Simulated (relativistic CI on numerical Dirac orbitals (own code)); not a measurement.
Radial parameters of Ds⁹³⁺

Calculated at this level of theory: Dirac-Coulomb-Breit CI, KLI orbitals optimised for each configuration, QED by a radiative potential, unscaled Slater integrals (own radial code, finite nucleus).

Slater integrals F^k, G^k are unscaled and averaged over j, outside the closed core [Ne]; ζ comes from projecting the Hamiltonian with its Breit term on Σ l·s of the shell.

- 3s2 3p5: ζ(3p) = 1.4302e+07 cm⁻¹; <r>(3p) = 0.1097, <r^2>(3p) = 0.01416 (bohr units).
- 3s2 3p4 3d: F^2(3p,3p) = 852750, ζ(3p) = 1.4303e+07, F^2(3p,3d) = 877040, G^1(3p,3d) = 926350, G^3(3p,3d) = 616780, ζ(3d) = 1.5785e+06 cm⁻¹; <r>(3p) = 0.1097, <r^2>(3p) = 0.01417, <r>(3d) = 0.1014, <r^2>(3d) = 0.01188 (bohr units).
- 3s 3p5 3d: G^1(3s,3p) = 1.1185e+06, ζ(3p) = 1.4307e+07, G^2(3s,3d) = 790850, F^2(3p,3d) = 876940, G^1(3p,3d) = 926240, G^3(3p,3d) = 616690, ζ(3d) = 1.5842e+06 cm⁻¹; <r>(3s) = 0.105, <r^2>(3s) = 0.01277, <r>(3p) = 0.1097, <r^2>(3p) = 0.01417, <r>(3d) = 0.1014, <r^2>(3d) = 0.01188 (bohr units).

Averages of the first 10 configurations, taken without configuration mixing, which lowers the lowest level and can move excited configurations by several eV; other configurations of the list can lie among them:

```json
{"Configuration": "3s2 3p5", "Parity": "odd", "States": "6", "Average energy above the lowest level (eV)": "888.2"}
{"Configuration": "3s2 3p4 3d", "Parity": "even", "States": "150", "Average energy above the lowest level (eV)": "2486.0"}
{"Configuration": "3s 3p6", "Parity": "even", "States": "2", "Average energy above the lowest level (eV)": "3066.4"}
{"Configuration": "3s 3p5 3d", "Parity": "odd", "States": "120", "Average energy above the lowest level (eV)": "4647.0"}
{"Configuration": "3s 3p4 3d2", "Parity": "even", "States": "1350", "Average energy above the lowest level (eV)": "6242.2"}
{"Configuration": "3p6 3d", "Parity": "even", "States": "10", "Average energy above the lowest level (eV)": "6848.0"}
{"Configuration": "3s2 3p4 4s", "Parity": "even", "States": "30", "Average energy above the lowest level (eV)": "7386.7"}
{"Configuration": "3s2 3p3 3d 4p", "Parity": "even", "States": "1200", "Average energy above the lowest level (eV)": "9837.6"}
{"Configuration": "3s2 3p4 4p", "Parity": "odd", "States": "90", "Average energy above the lowest level (eV)": "8239.6"}
{"Configuration": "3s 3p4 3d 4s", "Parity": "even", "States": "600", "Average energy above the lowest level (eV)": "11137.1"}
```

The calculation behind this took 1.4 s of wall time on one thread of Arm Neoverse V2. The host was shared with other jobs, which can slow a run.
